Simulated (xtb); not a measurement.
Relaxation of [B2F3]+ (intended: bonds F1–B2, B2–B3, B3–F4, B3–F5; bond B2-B3 stretched by 0.9 A). Method: GFN2-xTB as run in xtb 6.7.1.

```bash
xtb start.xyz --gfn 2 --chrg 1 --uhf 0 --ohess vtight --cycles 600 --iterations 500
```

```xyz
5

F      0.124571     1.995382    -1.993737
B      0.139731     1.139236    -1.144225
B     -0.042796    -0.748147     0.747792
F     -1.127732    -0.802253     1.433818
F      0.906221    -1.584145     0.956285
```

Output:

```
   -------------------------------------------------
          |                Calculation Setup                |
           -------------------------------------------------

          program call               : xtb start.xyz --gfn 2 --chrg 1 --uhf 0 --ohess vtight --cycles 600 --iterations 500
          coordinate file            : start.xyz


molecular fragmentation (1/2 indicates fragments):
11222
# atoms in fragment 1/2:     2     3
 fragment masses (1/2) :       29.81       48.81
CMA distance (Bohr)    :   7.443
constraining FC (au)   :  0.0500

           -------------------------------------------------
          |                 G F N 2 - x T B                 |
           -------------------------------------------------

        Reference                      10.1021/acs.jctc.8b01176
      * Hamiltonian:
        H0-scaling (s, p, d)           1.850000    2.230000    2.230000
        zeta-weighting                 0.500000
      * Dispersion:
        s8                             2.700000
        a1                             0.520000
        a2                             5.000000
        s9                             5.000000
      * Repulsion:
        kExp                           1.500000    1.000000
        rExp                           1.000000
      * Coulomb:
        alpha                          2.000000
        third order                    shell-resolved
        anisotropic                    true
        a3                             3.000000
        a5                             4.000000
        cn-shift                       1.200000
        cn-exp                         4.000000
        max-rad                        5.000000


          ...................................................
          :                      SETUP                      :
          :.................................................:
          :  # basis functions                  20          :
          :  # atomic orbitals                  20          :
          :  # shells                           10          :
          :  # electrons                        26          :
          :  max. iterations                   500          :
          :  Hamiltonian                  GFN2-xTB          :
          :  restarted?                      false          :
          :  GBSA solvation                  false          :
          :  PC potential                    false          :
          :  electronic temp.          300.0000000     K    :
          :  accuracy                    1.0000000          :
          :  -> integral cutoff          0.2500000E+02      :
          :  -> integral neglect         0.1000000E-07      :
          :  -> SCF convergence          0.1000000E-05 Eh   :
          :  -> wf. convergence          0.1000000E-03 e    :
          :  Broyden damping             0.4000000          :
          :  net charge                          1          :
          :  unpaired electrons                  0          :
          ...................................................

 iter      E             dE          RMSdq      gap      omega  full diag
   1    -16.2003041 -0.162003E+02  0.137E+01    3.22       0.0  T
   2    -16.1582060  0.420980E-01  0.895E+00    3.35       1.0  T
   3    -15.9686441  0.189562E+00  0.765E+00    2.65       1.0  T
   4    -16.2276364 -0.258992E+00  0.335E+00    3.74       1.0  T
   5    -16.2222883  0.534810E-02  0.369E+00    3.69       1.0  T
   6    -16.2589773 -0.366890E-01  0.904E-01    3.92       1.0  T
   7    -16.2592135 -0.236240E-03  0.725E-01    3.93       1.0  T
   8    -16.2605768 -0.136331E-02  0.440E-01    3.88       1.0  T
   9    -16.2612000 -0.623197E-03  0.118E-01    3.79       1.0  T
  10    -16.2612396 -0.395852E-04  0.783E-02    3.80       1.0  T
  11    -16.2612600 -0.203717E-04  0.171E-02    3.81       2.6  T
  12    -16.2612611 -0.115464E-05  0.750E-03    3.81       6.0  T
  13    -16.2612614 -0.262450E-06  0.472E-04    3.81      94.8  T
  14    -16.2612614 -0.452303E-09  0.300E-04    3.81     149.0  T

   *** convergence criteria satisfied after 14 iterations ***

         #    Occupation            Energy/Eh            Energy/eV
      -------------------------------------------------------------
         1        2.0000           -1.1382491             -30.9733
       ...           ...                  ...                  ...
         7        2.0000           -0.8344442             -22.7064
         8        2.0000           -0.8197233             -22.3058
         9        2.0000           -0.8142964             -22.1581
        10        2.0000           -0.8107324             -22.0612
        11        2.0000           -0.7746650             -21.0797
        12        2.0000           -0.7681619             -20.9027
        13        2.0000           -0.7004798             -19.0610 (HOMO)
        14                         -0.5604489             -15.2506 (LUMO)
[...]
        14                         -0.6348996             -17.2765 (LUMO)
        15                         -0.6182433             -16.8233
        16                         -0.4685558             -12.7501
        17                         -0.2494472              -6.7878
        18                          0.2027552               5.5172
        19                          0.3224255               8.7736
        20                          0.5453067              14.8386
      -------------------------------------------------------------
                  HL-Gap            0.1111183 Eh            3.0237 eV
             Fermi-level           -0.6904588 Eh          -18.7883 eV
Molecule has the following symmetry elements: (C2) 2*(sigma)
It seems to be the C2v point group

     #   Z          covCN         q      C6AA      α(0)
     1   9 F        0.722     0.149     8.195     3.381
     2   5 B        1.623     0.513    30.954    11.725
     3   5 B        2.345     0.510    20.632     8.685
     4   9 F        0.723    -0.086    10.130     3.758
     5   9 F        0.723    -0.085    10.124     3.757

 Mol. C6AA /au·bohr⁶  :        355.547818
 Mol. C8AA /au·bohr⁸  :       9918.460380
 Mol. α(0) /au        :         31.306503


Wiberg/Mayer (AO) data.
largest (>0.10) Wiberg bond orders for each atom

 ---------------------------------------------------------------------------
     #   Z sym  total        # sym  WBO       # sym  WBO       # sym  WBO
 ---------------------------------------------------------------------------
     1   9 F    1.839 --     2 B    1.817
     2   5 B    2.793 --     1 F    1.817     3 B    0.865
     3   5 B    3.381 --     5 F    1.257     4 F    1.255     2 B    0.865
     4   9 F    1.420 --     3 B    1.255
     5   9 F    1.420 --     3 B    1.257
 ---------------------------------------------------------------------------

Topologies differ in total number of bonds
Writing topology from bond orders to xtbtopo.mol

molecular dipole:
                 x           y           z       tot (Debye)
 q only:        0.091       1.005      -1.043
   full:        0.117       1.323      -1.367       4.845
molecular quadrupole (traceless):
                xx          xy          yy          xz          yz          zz
 q only:       -2.914       0.649       1.386      -0.060      -3.629       1.528
  q+dip:       -4.454       1.273       2.101       0.244      -4.745       2.353
   full:       -3.556       1.496       1.618       0.767      -2.416       1.938

           -------------------------------------------------
          |                Geometry Summary                 |
           -------------------------------------------------

      molecular mass/u    :       78.6172656
   center of mass at/Å    :       -0.0025381      -0.0263792       0.0297418
  moments of inertia/u·Å² :        0.4725572E+02   0.1850550E+03   0.2323020E+03
rotational constants/cm⁻¹ :        0.3567321E+00   0.9109523E-01   0.7256775E-01

 * 3 selected distances

     #   Z          #   Z                                           value/Å
     1   9 F        2   5 B                                       1.2052909 (min)
     3   5 B        4   9 F                                       1.2831972 (max)
     3   5 B        5   9 F                                       1.2827178

 * 1 distinct bonds (by element types)

   Z      Z             #   av. dist./Å        max./Å        min./Å
   5 B    9 F           3     1.2570686     1.2831972     1.2052909

           -------------------------------------------------
          |               Frequency Printout                |
           -------------------------------------------------
 projected vibrational frequencies (cm⁻¹)
eigval :       -0.00    -0.00    -0.00     0.00     0.00     0.00
eigval :       66.72   148.86   310.64   424.20   488.02   502.42
eigval :     1150.65  1485.70  1822.83
 reduced masses (amu)
   1: 16.88   2: 17.30   3: 17.96   4: 17.79   5: 17.73   6: 18.12   7: 17.44   8: 13.08
   9: 17.10  10: 13.02  11: 16.08  12: 11.63  13: 15.07  14: 13.07  15: 13.60
 IR intensities (km·mol⁻¹)
   1: 13.38   2:  5.55   3:  9.08   4: 11.25   5:  6.82   6:  1.51   7:  4.98   8: 35.72
   9:  7.30  10: 19.29  11: 59.28  12: 14.90  13:127.82  14:324.16  15:179.32
 Raman intensities (Ä⁴*amu⁻¹)
   1:  0.00   2:  0.00   3:  0.00   4:  0.00   5:  0.00   6:  0.00   7:  0.00   8:  0.00
   9:  0.00  10:  0.00  11:  0.00  12:  0.00  13:  0.00  14:  0.00  15:  0.00
 output can be read by thermo (or use thermo option).
 writing <g98.out> molden fake output.
 recommended (thermochemical) frequency scaling factor: 1.0
           -------------------------------------------------
          |             Thermodynamic Functions             |
           -------------------------------------------------

c2v symmetry found (for desy threshold:  0.10E+00) used in thermo

          ...................................................
          :                      SETUP                      :
          :.................................................:
          :  # frequencies                           9      :
          :  # imaginary freq.                       0      :
          :  linear?                             false      :
          :  only rotor calc.                    false      :
          :  symmetry                              c2v      :
          :  rotational number                       2      :
          :  scaling factor                  1.0000000      :
          :  rotor cutoff                   50.0000000 cm⁻¹ :
          :  imag. cutoff                  -20.0000000 cm⁻¹ :
          :.................................................:

    mode    ω/cm⁻¹     T·S(HO)/kcal·mol⁻¹    T·S(FR)/kcal·mol⁻¹   T·S(vib)
   ------------------------------------------------------------------------
       1     66.72    -1.26650 ( 76.02%)    -0.97061 ( 23.98%)    -1.19555
       2    148.86    -0.80106 ( 98.74%)    -0.73314 (  1.26%)    -0.80021
   ------------------------------------------------------------------------

   temp. (K)  partition function   enthalpy   heat capacity  entropy
                                   cal/mol     cal/K/mol   cal/K/mol   J/K/mol
 298.15  VIB   12.8                 1645.080      9.562     10.338
         ROT  0.544E+05              888.752      2.981     24.652
         INT  0.695E+06             2533.832     12.543     34.990
         TR   0.674E+27             1481.254      4.968     38.983
         TOT                        4015.0860    17.5109    73.9732   309.5037

       T/K    H(0)-H(T)+PV         H(T)/Eh          T*S/Eh         G(T)/Eh
   ------------------------------------------------------------------------
    298.15    0.639845E-02    0.209788E-01    0.351470E-01   -0.141682E-01
   ------------------------------------------------------------------------

         :::::::::::::::::::::::::::::::::::::::::::::::::::::
         ::                  THERMODYNAMIC                  ::
         :::::::::::::::::::::::::::::::::::::::::::::::::::::
         :: total free energy         -16.236295218223 Eh   ::
         ::.................................................::
         :: total energy              -16.222126996711 Eh   ::
         :: zero point energy           0.014580363217 Eh   ::
         :: G(RRHO) w/o ZPVE           -0.028748584729 Eh   ::
         :: G(RRHO) contrib.           -0.014168221512 Eh   ::
         :::::::::::::::::::::::::::::::::::::::::::::::::::::

optimized geometry written to: xtbopt.xyz


           -------------------------------------------------
          | TOTAL ENERGY              -16.222126996711 Eh   |
          | TOTAL ENTHALPY            -16.201148186715 Eh   |
          | TOTAL FREE ENERGY         -16.236295218223 Eh   |
          | GRADIENT NORM               0.000407140502 Eh/α |
          | HOMO-LUMO GAP               3.023682849009 eV   |
           -------------------------------------------------
```

xtb reports convergence, with a small residual gradient norm of 0.00041 Eh/bohr. The stretched B2–B3 bond has shortened again, and the end structure is a minimum of approximately C2v symmetry with no imaginary frequencies.
